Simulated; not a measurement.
H4Al (SMILES [AlH4-]), charge -1, singlet, at a GFN2-xTB geometry (such geometries of metal compounds can be far from the true shape) (a gas-phase anion); HF/def2-SV(P).

Starting point, a job that works:

The input:
Input:
```yaml
crystal:
  periodic: [false, false, false]
  atoms:
    - {symbol: Al, position_ang: [0.00000000, 0.00000000, 0.00000000]}
    - {symbol: H, position_ang: [1.18926445, -0.20785140, 1.09178746]}
    - {symbol: H, position_ang: [-1.18488180, 0.90443151, 0.65391954]}
    - {symbol: H, position_ang: [-0.59986665, -1.45031671, -0.43161723]}
    - {symbol: H, position_ang: [0.59548400, 0.75373660, -1.31408978]}
basis:
  gaussian:
    orbitals: def2-SV_P_.json
hamiltonian:
  xc: hf
total_charge: -1
```
The basis file holds def2-SV(P) in the JSON format of the Basis Set Exchange.

It converges to -244.15305 Eh.

Edit:
```diff
 crystal:
-  periodic: [false, false, false]
+  periodic: [true, true, true]
   atoms:
```

Problem. What happens when this is run?

Solution. periodic was left true beside a Gaussian basis. The program stops before any SCF cycle: `Error: YAML parse error: error: line 2 column 3: crystal: missing field 'lattice' (a structure is typed as 'lattice' and 'atoms', a molecule's as 'atoms' in Å alone, or read from a run's directory, 'checkpoint')`.

Edit:
```diff
   xc: hf
-total_charge: -1
```

Problem. What does the program do after this edit?

Solution. The charge was left out, so it is taken as 0 and the neutral doublet is computed. The run ends without an error, but with the wrong result: -244.00104 Eh against -244.15305 Eh for the correct input (95.4 kcal/mol). Signs: <S^2> 0.75 in place of 0.00.

Edit:
```diff
 crystal:
-  periodic: [false, false, false]
   atoms:
```

Problem. What happens when this is run?

Solution. periodic was left out. The program stops before any SCF cycle: `Error: YAML parse error: error: line 2 column 3: crystal: missing field 'lattice' (a structure is typed as 'lattice' and 'atoms', a molecule's as 'atoms' in Å alone, or read from a run's directory, 'checkpoint')`.

Edit:
Input:
```diff
   gaussian:
-    orbitals: def2-SV_P_.json
+  orbitals: def2-SV_P_.json
 hamiltonian:
```

Problem. What happens when this is run?

Solution. The block under gaussian lost its indent. The program stops before any SCF cycle: `Error: YAML parse error: error: line 10 column 11: 'gaussian:' is empty; name the basis at 'orbitals', or remove the key`.
